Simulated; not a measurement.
Results of a calculation; reference values are marked as such.
Species: Ra0.75+. Configuration: [Hg] 6p(1/2: 2, 3/2: 3.25) 7s2 (fractional occupations, a model configuration). Level of theory: Dirac Kohn-Sham, PBE, spin-unpolarised, spherical densities, point nucleus (a radial shooting solver on a logarithmic mesh with Libxc functionals).

Radial electron density D(r) = 4 pi r^2 rho(r):

r (bohr),D(r) (e/bohr)
0.001488,30.97
0.001746,37.80
0.002049,45.77
0.002405,54.91
0.002822,65.17
0.003285,75.79
0.003855,87.58
0.004524,99.51
0.005309,110.9
0.00623,120.8
0.007311,128.3
0.00858,132.7
0.01007,133.3
0.01182,130.4
0.01387,125.3
0.01627,120.0
0.01909,117.3
0.02241,120.1
0.0263,129.6
0.03086,144.0
0.03621,158.9
0.04249,167.8
0.04987,165.9
0.05852,154.2
0.06867,140.3
0.08059,134.9
0.09382,142.3
0.1101,156.4
0.1292,161.2
0.1516,146.0
0.1779,118.1
0.2088,98.32
0.245,99.31
0.2875,110.9
0.3374,111.3
0.396,91.90
0.4647,64.26
0.5453,44.37
0.6399,36.11
0.751,32.47
0.8813,27.01
1.034,19.72
1.214,13.50
1.424,9.595
1.671,7.169
1.961,5.161
2.302,3.360
2.679,2.091
3.144,1.321
3.69,0.9345
4.33,0.6710
5.082,0.4175
5.963,0.2056
6.998,0.07735
8.212,0.02126
9.637,0.004033
11.31,0.0005034

D(r) has 4 maxima, at r = 0.00952, 0.0449, 0.125, 0.314 bohr, and minima at 0.0192, 0.0793, 0.224 bohr, inside which lie 2.05, 10.95, 30.19 electrons.

Run time: the run behind this took 0.16 s of wall time on one thread (processor not recorded).
